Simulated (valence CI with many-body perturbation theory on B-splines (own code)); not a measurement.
# Cn⁴¹⁺: key properties

Level of theory: relativistic CI+MBPT: three valence electrons over a frozen Dirac-Fock core [Xe] 4f14, radial functions for each j: 7 s, 7 p, 8 d, 6 f, 4 g, 1 h, with the one-electron correlation potential Σ1, the two-electron term Σ2, the three-electron term Σ3, Breit, model QED; selected CI, second order for the rest, scaled by the run's own slope (own B-spline code, finite nucleus).

No measured spectrum was set against this ion. As an estimate, large intervals hold to a few tenths of a per cent, small ones and those within an open d or f shell to about a per cent. The list stops below the first excitations out of the core. The start configuration was taken from a lighter ion of the sequence.

Levels are named by their leading jj configuration (3d3/2^4 stands for four electrons in 3d with j = 3/2), which in mixed levels can hold well under half, so a name can repeat and another be missing.

Rates and lifetimes use the calculated energies. Strong lines usually hold to 10 to 20 %, long lifetimes can be off by a factor of two.

**Question.** What is the ground level?

**Answer.** (5d3/2^3) J=3/2, composition 42 % 5d3 2D + 40 % 5d3 4F + 12 % 5d3 2P, g = 0.756.

**Question.** What is the ionisation energy?

**Answer.** 1536 eV.

**Question.** Name the longest-lived excited levels whose lifetime is computed, and their main decay.

**Answer.** (5d3/2^2 5d5/2) J=9/2 at 333430 cm⁻¹ lives 8870 s, mostly by E2 to (5d3/2^2 5d5/2) J=5/2.

**Question.** How well does LS coupling describe the low levels?

**Answer.** Among the lowest 19 levels the leading LS term, summed over configurations, holds 57 % on average. For single configurations the figures are 57 % in LS and 99 % in jj coupling. Terms mix most in the J = 3/2 level at 318630 cm⁻¹, where the leading one holds 38 %.

Time and hardware: the run behind this took 52 s of wall time on one thread of Intel Xeon at 2.3 GHz. The host was shared, so the time is rough.
